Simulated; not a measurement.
Q: Species: Rn5+. Configuration: [Hg] 6p1. Method: Dirac Kohn-Sham, PBE, spin-unpolarised, spherical densities, finite nucleus; open shells are shared between the two j in proportion to 2j + 1; Fermi nuclear charge, rms radius 5.6915 fm; computed with a radial shooting solver on a logarithmic mesh with Libxc functionals. Some entries of the table are withheld. Estimate them.

| orbital | occ. | eigenvalue (eV) | r(max) (bohr) |
|---|---|---|---|
| 1s1/2 | 2 | -98413.24 | 0.009126 |
| 2s1/2 | 2 | -17951.72 | 0.05366 |
| 2p1/2 | 2 | -17283.78 | (1) |
| 2p3/2 | 4 | -14533.29 | (2) |
| 3s1/2 | 2 | -4445.189 | 0.1511 |
| 3p1/2 | 2 | -4139.904 | 0.1403 |
| 3p3/2 | 4 | -3517.822 | 0.1568 |
| 3d3/2 | 4 | -3018.670 | (3) |
| 3d5/2 | 6 | -2888.412 | (4) |
| 4s1/2 | 2 | -1102.991 | 0.3380 |
| 4p1/2 | 2 | -967.9948 | 0.3347 |
| 4p3/2 | 4 | -811.6116 | 0.3674 |
| 4d3/2 | 4 | -592.2734 | 0.3569 |
| 4d5/2 | 6 | -563.1286 | 0.3666 |
| 4f5/2 | 6 | -276.8465 | 0.3186 |
| 4f7/2 | 8 | -269.7998 | 0.3230 |
| 5s1/2 | 2 | -257.2748 | 0.7207 |
| 5p1/2 | 2 | (5) | 0.7487 |
| 5p3/2 | 4 | (6) | 0.8222 |
| 5d3/2 | 4 | (7) | 0.9181 |
| 5d5/2 | 6 | (8) | 0.9444 |
| 6s1/2 | 2 | -73.1924 | 1.588 |
| 6p1/2 | 0.333333 | -59.5231 | 1.745 |
| 6p3/2 | 0.666667 | -53.7505 | 1.916 |

A: 
(1) 2p1/2 r(max) (bohr): 0.03889
(2) 2p3/2 r(max) (bohr): 0.04708
(3) 3d3/2 r(max) (bohr): 0.1212
(4) 3d5/2 r(max) (bohr): 0.1257
(5) 5p1/2 eigenvalue (eV): -208.2536
(6) 5p3/2 eigenvalue (eV): -175.4486
(7) 5d3/2 eigenvalue (eV): -104.6931
(8) 5d5/2 eigenvalue (eV): -100.1592

The run behind this took 0.22 s (wall time) on one thread (processor not recorded).
